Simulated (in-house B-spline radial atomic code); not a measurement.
Ionisation energies along the 12-electron series, configuration [Ne] 3s2, as differences of self-consistent energies. Dirac energy differences include first-order Breit, QED and recoil terms. NIST's values go from ground level to ground level; the uncertainty of those that are theory runs from under 0.1 % in few-electron ions to several per cent in heavy many-electron ones. Computed with a B-spline radial code for spherical atoms: Dirac-Hartree-Fock, average of the configuration, finite nuclei.

For ions that NIST doesn't list, the configuration is carried over from the isoelectronic series.

```csv
ion,configuration after,ionisation energy (eV),IE/(q+1)² (eV),-ε less Coulomb ΔSCF (eV),Breit and QED recoil part (eV),tabulated value (eV),computed minus tabulated (eV)
Sg94+,[Ne] 3s1,17308.4,1.9178,0.36121,-47.551,17300,8
Bh95+,[Ne] 3s1,17751.3,1.9261,0.36818,-49.469,17700,51
Hs96+,[Ne] 3s1,18204.1,1.9348,0.37547,-51.454,18200,4
Mt97+,[Ne] 3s1,18666.1,1.9436,0.38305,-53.483,18700,-34
Ds98+,[Ne] 3s1,?,?,?,?,?,?
Rg99+,[Ne] 3s1,19622.4,1.9622,0.39935,-57.757,-,-
Cn100+,[Ne] 3s1,?,?,?,?,-,-
Fl102+,[Ne] 3s1,21140.5,1.9927,0.42685,-64.642,-,-
Mc103+,[Ne] 3s1,?,?,?,?,-,-
Lv104+,[Ne] 3s1,22213.6,2.0148,0.44757,-69.547,-,-
Ts105+,[Ne] 3s1,22769.8,2.0265,0.45873,-72.089,-,-
Og106+,[Ne] 3s1,23339.7,2.0386,0.47048,-74.686,-,-
```

(1) Fill in the row of Ds98+.

(2) Fill in the row of Cn100+.

(3) Fill in the row of Mc103+.

## Answers

(1) ionisation energy (eV): 19138.7; IE/(q+1)² (eV): 1.9527; -ε less Coulomb ΔSCF (eV): 0.39099; Breit and QED recoil part (eV): -55.582; tabulated value (eV): 19100; computed minus tabulated (eV): 39.

(2) ionisation energy (eV): 20116.8; IE/(q+1)² (eV): 1.972; -ε less Coulomb ΔSCF (eV): 0.40808; Breit and QED recoil part (eV): -59.988.

(3) ionisation energy (eV): 21670.9; IE/(q+1)² (eV): 2.0036; -ε less Coulomb ΔSCF (eV): 0.43697; Breit and QED recoil part (eV): -67.07.

Run times: 24 timed runs behind this took 0.23 to 0.57 s of wall time each (median 0.38 s), on one thread (processor not recorded).
